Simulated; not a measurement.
Results of a calculation; reference values are marked as such.
Problem. The americium ion Am2+, 93 electrons, occupied as [Rn] 5f7. Code: a radial shooting solver on a logarithmic mesh with Libxc functionals. Model: Dirac Kohn-Sham, PBE, spin-unpolarised, spherical densities, finite nucleus; open shells fill j = l - 1/2 first; Fermi nuclear charge, rms radius 5.9048 fm. Some entries of the table are withheld. Estimate them.

orbital,occ.,eigenvalue (hartree),r(max) (bohr)
1s1/2,2,-4596.972,0.007664
2s1/2,2,-869.5299,0.04622
2p1/2,2,-840.4765,0.03266
2p3/2,4,-675.3206,0.04199
3s1/2,2,-222.0730,0.1307
3p1/2,2,-208.5928,0.1206
3p3/2,4,-170.2195,0.1391
3d3/2,4,-148.7102,0.1067
3d5/2,6,-141.0651,0.1115
4s1/2,2,(1),(2)
4p1/2,2,-51.75844,(3)
4p3/2,4,-41.59253,(4)
4d3/2,4,-31.71326,0.3084
4d5/2,6,-29.86290,0.3184
4f5/2,6,-16.85988,0.2688
4f7/2,8,-16.36443,0.2732
5s1/2,2,-13.35537,0.5981
5p1/2,2,-10.88782,0.6131
5p3/2,4,-8.39169,0.6855
5d3/2,4,(5),0.7348
5d5/2,6,(6),0.7581
6s1/2,2,-2.34328,1.270
6p1/2,2,-1.62984,1.384
6p3/2,4,-1.24043,1.591
5f5/2,6,-0.59689,0.9507
5f7/2,1,-0.55432,0.9709

Solution. 
(1) 4s1/2 eigenvalue (hartree): -57.94285
(2) 4s1/2 r(max) (bohr): 0.2903
(3) 4p1/2 r(max) (bohr): 0.2858
(4) 4p3/2 r(max) (bohr): 0.3212
(5) 5d3/2 eigenvalue (hartree): -4.76332
(6) 5d5/2 eigenvalue (hartree): -4.39206

The run behind this took 0.26 s of wall time on one thread (processor not recorded).
